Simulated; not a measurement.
Reactions of CH$_{5}$ClOSi (`O[SiH2]CCl`).

Computed with an electronic-structure code on PBE0-D4/def2-TZVP structures; ΔE is electronic, products minus reactants. CBS: MP2 limit from def2 TZ/QZ plus the TZ coupled-cluster correction, frozen cores. This one scheme is used for every species. Functionals use def2-TZVPP. B3LYP here is the variant with VWN-RPA as its local correlation; programs differ in this. def2 core potentials past Kr. For Ge, Se, Te outer-core shells are correlated without core-valence functions, which leaves a few kJ/mol of doubt a bond. Scalar relativity is left out up to krypton. Each species was taken in one conformer, which may not be the lowest.

```json
{"reaction": "`O[SiH2]CCl` + H₂Se → `ClC[SiH2][SeH]` + H₂O", "B3LYP-D4 (kJ/mol)": "33", "CCSD(T)/CBS(def2) (kJ/mol)": "25"}
{"reaction": "`O[SiH2]CCl` + `C[SiH](N)O` → `C[SiH](O)N[SiH2]O` + `CCl`", "B3LYP-D4 (kJ/mol)": "-83", "CCSD(T)/CBS(def2) (kJ/mol)": "-81"}
{"reaction": "`O[SiH2]CCl` → `OC([SiH3])Cl`", "B3LYP-D4 (kJ/mol)": "171", "CCSD(T)/CBS(def2) (kJ/mol)": "180"}
{"reaction": "`O[SiH2]CCl` + `OC(O)=CCl` → `O[SiH](O)CCl` + `O/C=C\\Cl`", "B3LYP-D4 (kJ/mol)": "-158", "CCSD(T)/CBS(def2) (kJ/mol)": "-167"}
{"reaction": "`O[SiH2]CCl` + `B[N](C)[GeH3]` → `C[N]([GeH3])[SiH2]O` + `BCCl`", "B3LYP-D4 (kJ/mol)": "79", "CCSD(T)/CBS(def2) (kJ/mol)": "79"}
{"reaction": "`O[SiH2]CCl` + `C#C` → `C#C[SiH2]CCl` + H₂O", "B3LYP-D4 (kJ/mol)": "58", "CCSD(T)/CBS(def2) (kJ/mol)": "56"}
{"reaction": "`O[SiH2]CCl` + H₂Te → `ClC[SiH2][TeH]` + H₂O", "B3LYP-D4 (kJ/mol)": "34", "CCSD(T)/CBS(def2) (kJ/mol)": "25"}
{"reaction": "`O[SiH2]CCl` + `NC=O` → `O=CN[SiH2]O` + `CCl`", "B3LYP-D4 (kJ/mol)": "-74", "CCSD(T)/CBS(def2) (kJ/mol)": "-77"}
{"reaction": "`O[SiH2]CCl` + `F[C]1=C[BH][AlH]1` → `O[SiH](F)CCl` + `[BH]1C=[CH][AlH]1`", "B3LYP-D4 (kJ/mol)": "-192", "CCSD(T)/CBS(def2) (kJ/mol)": "-206"}
{"reaction": "`O[SiH2]CCl` + CH₃SH → `CSC[SiH2]O` + HCl", "B3LYP-D4 (kJ/mol)": "-26", "CCSD(T)/CBS(def2) (kJ/mol)": "-28"}
```

Largest T1 diagnostic: 0.016, for `NC=O`.

Wall times of runs on species here (2 to 15 atoms): PBE0-D4/def2-TZVPP single point (26 runs), 0.2 to 6 s each on 2 to 4 threads, plus one NVIDIA H100 GPU for 2 of the runs; PBE0-D4/def2-TZVP vibrational analysis (19 runs), 0.8 s to 3.4 min each on 2 to 4 threads, plus one NVIDIA H100 GPU for one of the runs. They ran on various AMD EPYC, Arm Neoverse and Intel Xeon processors (where recorded). Some hosts and some GPUs were shared, and the program was a development build.
